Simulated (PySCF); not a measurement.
Method: PBE-D3(BJ)/def2-TZVP // PBE-D3(BJ)/def2-SVP (PySCF). All species are isolated molecules in the gas phase. Delta-SCF ions had no search for a lower state. Excitations are Tamm–Dancoff values on a coarser integration grid. The basis has no diffuse functions, so Rydberg states are missing or too high.

Reference species (SMILES): `C1=CC2[Si](C=CC=2[Si]1(F)F)(F)F` (neutral, multiplicity 1).

- S1 excitation (TDA) = 2.92 eV
- vertical ionisation energy (Delta-SCF) = 8.62 eV

Changed species: `[CH3][Ge]1([CH3])[CH]=C[C]2=[C]1C=[CH][Ge]2([CH3])[CH3]` (E = [Ge](C)(C); the reference has E = [Si](F)(F)).

Predict the effect on the S1 excitation (TDA) and vertical ionisation energy (Delta-SCF).

the S1 excitation (TDA) goes up by 0.47 eV, to 3.39 eV; the vertical ionisation energy (Delta-SCF) drops by 1.47 eV, to 7.15 eV.
